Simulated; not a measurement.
Someone proposes this structure and relaxes it. [Li(OH)]+, multiplicity 2.

```xyz
3

Li    -0.8557    -0.7311    -0.7107
O      0.1329     0.1227     0.0830
H      0.7228     0.6084     0.6277
```
Charge +1, spin multiplicity 2.

Question: Where does a relaxation with PBE/def2-TZVP, unrestricted take it?

Answer: After 10 energy evaluations the energy has fallen by 13.7 kcal/mol and the intended bonds are there. The end point (Cs): minimum.

Final geometry:
```xyz
3

Li    -1.0193    -0.8928    -0.7812
O      0.2562     0.2914    -0.0040
H      0.7631     0.6014     0.7852
```

No other multiplicity that converged ends lower. At the end point <S²> = 0.75. Bonds are judged by distance (1.2 times the sum of covalent radii, 1.32 for bridging hydrogen, 1.5 where pieces are held stiffly; atoms across a flat four-ring of two O, N, S or halogen bridges, and doubly bridged s-block atoms, are not joined).
